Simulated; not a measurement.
The numbers below are computed, except where a source is named.
All-electron atom: Db5+ in [Hg] 5f14 6p5 6d1 (not the ground configuration).

Level of theory: scalar-relativistic Kohn-Sham, PBE, spin-polarised, spherical densities, finite nucleus; open shells are filled with parallel spins first (spin-orbit coupling, left out, can overturn this in heavy ions); Fermi nuclear charge, rms radius 5.96 fm (estimated from 0.836 A^(1/3) + 0.57 fm) (a radial shooting solver on a logarithmic mesh with Libxc functionals).

Energy parts (hartree):
total: -39442.2253
kinetic: 49643.5536
electron-nucleus: -102623.6032
Hartree: 14139.3623
exchange-correlation: -601.5381

Orbitals (lengths in bohr, moments of r in powers of bohr; <r^-3> diverges for s and p1/2):
orbital  occ.  eigenvalue (hartree)  <r^-3>   <1/r>
1s up       1             -5941.857       -   159.7
1s down     1             -5941.855       -   159.7
2s up       1             -1174.371       -   37.73
2s down     1             -1174.369       -   37.73
2p up       3             -920.9365   85360   28.72
2p down     3             -920.9337   85360   28.72
3s up       1             -310.2059       -   13.66
3s down     1             -310.2044       -   13.66
3p up       3             -241.8386   21840   11.20
3p down     3             -241.8371   21840   11.20
3d up       5             -194.4113    2102   10.19
3d down     5             -194.4094    2102   10.19
4s up       1             -86.56695       -   5.990
4s down     1             -86.56411       -   5.990
4p up       3             -64.37099    6149   5.039
4p down     3             -64.36813    6148   5.039
4d up       5             -46.29341   552.7   4.532
4d down     5             -46.29024   552.7   4.532
4f up       7             -28.61572   128.8   4.187
4f down     7             -28.61278   128.8   4.187
5s up       1             -22.31942       -   2.803
5s down     1             -22.31309       -   2.803
5p up       3             -15.09124    1656   2.345
5p down     3             -15.08590    1655   2.345
5d up       5              -8.74194   127.2   1.982
5d down     5              -8.73505   127.4   1.983
6s up       1              -5.14761       -   1.217
6s down     1              -5.10803       -   1.223
6p up       3              -3.37101   287.7  0.9524
6p down     2              -3.31432   291.3  0.9563
5f up       7              -2.93558   18.30   1.478
5f down     7              -2.91538   18.50   1.486
6d up       1              -1.90349   14.54  0.6863
6d down     0              -1.84393   14.39  0.6832

The highest occupied level is 6d up at -51.797 eV. The spin density at the nucleus is -71.81 e/bohr^3 (1s -5.62, 2s 0.35, 3s 3.20, 4s 1.72, 5s 4.35, 6s -75.80). Summed over all electrons, <r^2> = 41.02 bohr^2, which gives a Langevin (diamagnetic) susceptibility term of -32.5 x 10^-6 cm^3/mol. The electron density at the nucleus is 2.137e+07 e/bohr^3 (large components only). Spin moment in Bohr magnetons: 2. The density falls to 0.001 e/bohr^3 at r = 3.12 bohr.

The calculation behind this took 0.27 s on one thread (processor not recorded).
